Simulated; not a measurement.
Results of a calculation; reference values are marked as such.
Ts25+, configuration [Hg] 5f(5/2: 5, 7/2: 7) (not the ground configuration).

Code: a radial shooting solver on a logarithmic mesh with Libxc functionals. Model: Dirac Kohn-Sham, relativistic LDA (MacDonald-Vosko exchange, VWN5 correlation), spin-unpolarised, spherical densities, finite nucleus; Fermi nuclear charge, rms radius 6.13 fm (estimated from 0.836 A^(1/3) + 0.57 fm).

Energy parts (eV):
| part | energy |
|---|---|
| total | -1444470.92 |
| kinetic | 2166025.50 |
| electron-nucleus | -4046972.09 |
| Hartree | 451044.87 |
| exchange-correlation | -14569.21 |

Orbitals (lengths in bohr, moments of r in powers of bohr; r(90%) holds 90 % of the orbital's charge):
1s1/2: occ. 2; eigenvalue (eV) -214723.7; r(90%) 0.0174; <r> 0.009054; <r^2> 0.0001214; <1/r> 207.8; small-component weight 2.29e-01
2s1/2: occ. 2; eigenvalue (eV) -45101.59; r(90%) 0.0604; <r> 0.03706; <r^2> 0.001706; <1/r> 56.66; small-component weight 5.72e-02
2p1/2: occ. 2; eigenvalue (eV) -44159.98; r(90%) 0.0503; <r> 0.02827; <r^2> 0.001069; <1/r> 58.09; small-component weight 5.82e-02
2p3/2: occ. 4; eigenvalue (eV) -30434.73; r(90%) 0.0694; <r> 0.04253; <r^2> 0.002213; <1/r> 30.20; small-component weight 4.24e-02
3s1/2: occ. 2; eigenvalue (eV) -12656.02; r(90%) 0.148; <r> 0.09893; <r^2> 0.01139; <1/r> 19.57; small-component weight 2.02e-02
3p1/2: occ. 2; eigenvalue (eV) -12161.02; r(90%) 0.140; <r> 0.09083; <r^2> 0.009822; <1/r> 19.82; small-component weight 2.04e-02
3p3/2: occ. 4; eigenvalue (eV) -8807.315; r(90%) 0.175; <r> 0.1162; <r^2> 0.01577; <1/r> 12.39; small-component weight 1.56e-02
3d3/2: occ. 4; eigenvalue (eV) -8002.086; r(90%) 0.154; <r> 0.09870; <r^2> 0.01146; <1/r> 12.30; small-component weight 1.56e-02
3d5/2: occ. 6; eigenvalue (eV) -7459.003; r(90%) 0.162; <r> 0.1054; <r^2> 0.01294; <1/r> 11.31; small-component weight 1.46e-02
4s1/2: occ. 2; eigenvalue (eV) -4109.312; r(90%) 0.305; <r> 0.2121; <r^2> 0.05107; <1/r> 8.274; small-component weight 8.00e-03
4p1/2: occ. 2; eigenvalue (eV) -3857.243; r(90%) 0.301; <r> 0.2068; <r^2> 0.04902; <1/r> 8.259; small-component weight 7.96e-03
4p3/2: occ. 4; eigenvalue (eV) -2883.253; r(90%) 0.364; <r> 0.2525; <r^2> 0.07251; <1/r> 5.738; small-component weight 6.12e-03
4d3/2: occ. 4; eigenvalue (eV) -2485.472; r(90%) 0.359; <r> 0.2430; <r^2> 0.06804; <1/r> 5.580; small-component weight 5.90e-03
4d5/2: occ. 6; eigenvalue (eV) -2334.968; r(90%) 0.374; <r> 0.2547; <r^2> 0.07450; <1/r> 5.221; small-component weight 5.54e-03
4f5/2: occ. 6; eigenvalue (eV) -1812.182; r(90%) 0.354; <r> 0.2330; <r^2> 0.06250; <1/r> 5.021; small-component weight 5.19e-03
4f7/2: occ. 8; eigenvalue (eV) -1766.896; r(90%) 0.361; <r> 0.2384; <r^2> 0.06528; <1/r> 4.888; small-component weight 5.04e-03
5s1/2: occ. 2; eigenvalue (eV) -1523.960; r(90%) 0.581; <r> 0.4135; <r^2> 0.1916; <1/r> 3.865; small-component weight 3.17e-03
5p1/2: occ. 2; eigenvalue (eV) -1406.416; r(90%) 0.591; <r> 0.4171; <r^2> 0.1958; <1/r> 3.786; small-component weight 3.08e-03
5p3/2: occ. 4; eigenvalue (eV) -1109.955; r(90%) 0.705; <r> 0.5002; <r^2> 0.2805; <1/r> 2.819; small-component weight 2.34e-03
5d3/2: occ. 4; eigenvalue (eV) -935.5404; r(90%) 0.741; <r> 0.5183; <r^2> 0.3035; <1/r> 2.644; small-component weight 2.12e-03
5d5/2: occ. 6; eigenvalue (eV) -893.3237; r(90%) 0.771; <r> 0.5402; <r^2> 0.3292; <1/r> 2.501; small-component weight 1.99e-03
6s1/2: occ. 2; eigenvalue (eV) -711.7315; r(90%) 1.06; <r> 0.7658; <r^2> 0.6499; <1/r> 1.926; small-component weight 1.23e-03
5f5/2: occ. 5; eigenvalue (eV) -679.8607; r(90%) 0.846; <r> 0.5781; <r^2> 0.3812; <1/r> 2.231; small-component weight 1.64e-03
5f7/2: occ. 7; eigenvalue (eV) -669.2295; r(90%) 0.860; <r> 0.5885; <r^2> 0.3946; <1/r> 2.182; small-component weight 1.59e-03

The highest occupied level is 5f7/2 at -669.23 eV. The electron density at the nucleus is 5.412e+07 e/bohr^3. Summed over all electrons, <r^2> = 13.40 bohr^2, which gives a Langevin (diamagnetic) susceptibility term of -10.6 x 10^-6 cm^3/mol.

Run time: the calculation behind this took 0.24 s of wall time on one thread (processor not recorded).
